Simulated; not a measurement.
Reactions of FH3O2SeSi, SMILES `O[Si](O)(F)[SeH]`.

Gas-phase electronic energies from the program, PBE0-D4/def2-TZVP geometries. CCSD(T)/CBS adds triple-zeta CCSD(T) − MP2 to the extrapolated MP2 energy (def2 sets, frozen cores). This one scheme is used for every species. Functionals use def2-TZVPP. B3LYP here is the variant with VWN-RPA as its local correlation; programs differ in this. Open shells (•) are unrestricted, without spin–orbit coupling. For Ge, Se outer-core shells are correlated without core-valence functions, which leaves a few kJ/mol of doubt a bond. Scalar relativity is left out up to krypton. Each species was taken in one conformer, which may not be the lowest.

```json
{"reaction": "`O[Si](O)(F)[SeH]` + `FC[SiH](F)F` → `O[Si](O)(F)CF` + `F[SiH](F)[SeH]`", "CCSD(T)/CBS(def2) (eV)": "-0.08"}
{"reaction": "`O[Si](O)(F)[SeH]` + H₂ → `O[SiH](F)[SeH]` + H₂O", "CCSD(T)/CBS(def2) (eV)": "?"}
{"reaction": "`O[Si](O)(F)[SeH]` + `F[SiH2]N[SiH3]` → `O[Si](O)(F)N[SiH2]F` + `[SiH3][SeH]`", "CCSD(T)/CBS(def2) (eV)": "?"}
{"reaction": "`O[Si](O)(F)[SeH]` + `CBOCO` → `OCOB[SeH]` + `C[Si](O)(O)F`", "CCSD(T)/CBS(def2) (eV)": "?"}
{"reaction": "`O[Si](O)(F)[SeH]` + `[SiH3][SeH]` → `[SeH][SiH2][SeH]` + `O[SiH](O)F`", "CCSD(T)/CBS(def2) (eV)": "-0.11"}
{"reaction": "`O[Si](O)(F)[SeH]` + `[SeH][SiH]([SeH])[SeH]` → `[SeH][Si]([SeH])([SeH])[SeH]` + `O[SiH](O)F`", "CCSD(T)/CBS(def2) (eV)": "-0.10"}
{"reaction": "`O[Si](O)(F)[SeH]` + H₂O → `O[Si](O)(O)[SeH]` + H–F", "CCSD(T)/CBS(def2) (eV)": "0.39"}
{"reaction": "`O[Si](O)(F)[SeH]` + `C#CO` → `OC#C[SeH]` + `O[SiH](O)F`", "CCSD(T)/CBS(def2) (eV)": "1.04"}
{"reaction": "`O[Si](O)(F)[SeH]` → `[SeH]`• + `O[Si](O)F`•", "CCSD(T)/CBS(def2) (eV)": "3.93"}
{"reaction": "`O[Si](O)(F)[SeH]` + `[CH3][GeH2][F]` → `[CH3][GeH]([F])[SeH]` + `O[SiH](O)F`", "CCSD(T)/CBS(def2) (eV)": "-0.12"}
```

Problem. Fill in the missing values. (Best estimate.)

Solution. The calculation gave: `O[Si](O)(F)[SeH]` + H₂ → `O[SiH](F)[SeH]` + H₂O: +0.93 eV; `O[Si](O)(F)[SeH]` + `F[SiH2]N[SiH3]` → `O[Si](O)(F)N[SiH2]F` + `[SiH3][SeH]`: -0.30 eV; `O[Si](O)(F)[SeH]` + `CBOCO` → `OCOB[SeH]` + `C[Si](O)(O)F`: -0.08 eV.

Largest T1 diagnostic: 0.014, for `O[Si](O)F`•.

Wall-clock times of runs on species here (2 to 12 atoms): PBE0-D4/def2-TZVPP single point (25 runs), 0.05 to 12 s each on 2 to 4 threads, plus one NVIDIA H100 GPU for 2 of the runs; PBE0-D4/def2-TZVP vibrational analysis (21 runs), 0.15 s to 3 min each on 2 to 4 threads, plus one NVIDIA H100 GPU for 3 of the runs. They ran on various AMD EPYC, Arm Neoverse and Intel Xeon processors (where recorded). Some hosts and some GPUs were shared with other jobs. The program was a development build.
